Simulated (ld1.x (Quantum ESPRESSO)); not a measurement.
## Logarithmic derivatives: manganese, TM

ld1.x (Quantum ESPRESSO) 7.5 input, shortened:

```
&input
   title='Mn', zed=25., rel=1, dft='PBE', iswitch=3,
   config='[Ar] 3d5 4s2 4p0'
 /
 &inputp
   pseudotype=2, tm=.true., lloc=1,
   nlcc=.true., rcore=0.75
 /
3
4S  1  0   2.00   0.00  2.40  2.40  0.0
3D  3  2   5.00   0.00  1.10  1.10  0.0
4P  2  1   0.00   0.00  2.45  2.45  0.0
 &test
   configts(1)='3d5 4s2 4p0'
 /
```

The phase is arctan(r·u′/u) with u = r·R(r), unwrapped; energies in Ry, scanned from -2 to 5 Ry. A pole is an energy at which the radial function vanishes at the test radius. The pseudo phase is shifted by a multiple of π to meet the all-electron one at the reference energy, and phase errors are pseudo minus all-electron; the curves can meet again beyond the range given. Levels narrower than the energy grid can be missing from the lists of poles.

| channel | radius (bohr) | reference energy (Ry) | poles, all-electron | poles, pseudo | unbroken range about the reference energy with phases within 0.05 rad | phase error 1 Ry above the reference energy (rad) |
| --- | --- | --- | --- | --- | --- | --- |
| s | 2.65 | -0.38 | 1.55 | 2.09 | -1.3 to 1.5 | +0.037 |
| p | 2.65 | -0.10 | 2.50 | 2.22 | below 2.8 | -0.022 |
| d | 2.65 | -0.50 | -0.36, 4.12 | -0.35 | below 0.2 | +0.076 |

Note: ghost state, extra bound levels that the all-electron valence spectrum of the same l lacks: s at -30.4 eV. A true bound ghost makes a file unfit for plane-wave use.

Phases in the d channel:

| E (Ry) | all-electron | pseudo |
| --- | --- | --- |
| -2.00 | 1.307 | 1.314 |
| -1.52 | 1.263 | 1.274 |
| -1.04 | 1.164 | 1.181 |
| -0.56 | -0.403 | -0.385 |
| -0.08 | -1.782 | -1.755 |
| 0.40 | -1.944 | -1.881 |
| 0.88 | -2.157 | -1.999 |
| 1.36 | -2.679 | -2.189 |
| 1.84 | -3.744 | -2.598 |
| 2.32 | -4.298 | -3.417 |
| 2.80 | -4.503 | -4.064 |
| 3.28 | -4.607 | -4.345 |
| 3.76 | -4.674 | -4.482 |
| 4.24 | -4.724 | -4.563 |
| 4.72 | -4.768 | -4.617 |

Time and hardware: the calculation behind this took 2.7 s of wall time on one thread (processor not recorded).
